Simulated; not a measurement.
Species: Bi. Configuration: [Hg] 6p3. All-electron calculation, non-relativistic Kohn-Sham, exchange-only PBE, spin-polarised, spherical densities, point nucleus; open shells are filled with parallel spins first (spin-orbit coupling, left out, can overturn this in heavy ions); relativity is left out, which matters for an element this heavy. Program: a radial shooting solver on a logarithmic mesh with Libxc functionals.

X-ray form factor f0, the Fourier transform of the density (f0(0) = 83):

sin(theta)/lambda (1/angstrom),f0 (electrons)
0.05,81.590
0.1,78.142
0.15,73.978
0.2,69.823
0.25,65.860
0.3,62.091
0.4,55.144
0.5,49.138
0.6,44.126
0.8,36.349
1,30.252
1.25,24.113
1.5,19.644
2,14.764

Timing: the run behind this took 0.46 s of wall time on one thread (processor not recorded).
